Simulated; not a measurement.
Au+, configuration [Xe] 4f14 5d10. All-electron calculation, Dirac Kohn-Sham, PBEsol, spin-unpolarised, spherical densities, point nucleus. Program: a radial shooting solver on a logarithmic mesh with Libxc functionals.

Spin-orbit splittings of the eigenvalues, e(l+1/2) - e(l-1/2), with zeta = 2 splitting/(2l+1) and mean radii in bohr:

2p: occ. 6; splitting (eV) 1835; zeta (eV) 1223; <r> j=l-1/2 0.05799; <r> j=l+1/2 0.06654
3p: occ. 6; splitting (eV) 404.9; zeta (eV) 269.9; <r> j=l-1/2 0.1736; <r> j=l+1/2 0.1893
3d: occ. 10; splitting (eV) 87.03; zeta (eV) 34.81; <r> j=l-1/2 0.1648; <r> j=l+1/2 0.1696
4p: occ. 6; splitting (eV) 97.19; zeta (eV) 64.79; <r> j=l-1/2 0.4094; <r> j=l+1/2 0.4436
4d: occ. 10; splitting (eV) 18.10; zeta (eV) 7.238; <r> j=l-1/2 0.4520; <r> j=l+1/2 0.4632
4f: occ. 14; splitting (eV) 3.812; zeta (eV) 1.089; <r> j=l-1/2 0.4954; <r> j=l+1/2 0.5024
5p: occ. 6; splitting (eV) 16.51; zeta (eV) 11.01; <r> j=l-1/2 1.004; <r> j=l+1/2 1.104
5d: occ. 10; splitting (eV) 1.573; zeta (eV) 0.6291; <r> j=l-1/2 1.535; <r> j=l+1/2 1.604
6p: occ. 0; splitting (eV) 1.041; zeta (eV) 0.6939; <r> j=l-1/2 3.365; <r> j=l+1/2 3.748

The run behind this took 0.21 s of wall time on one thread (processor not recorded).
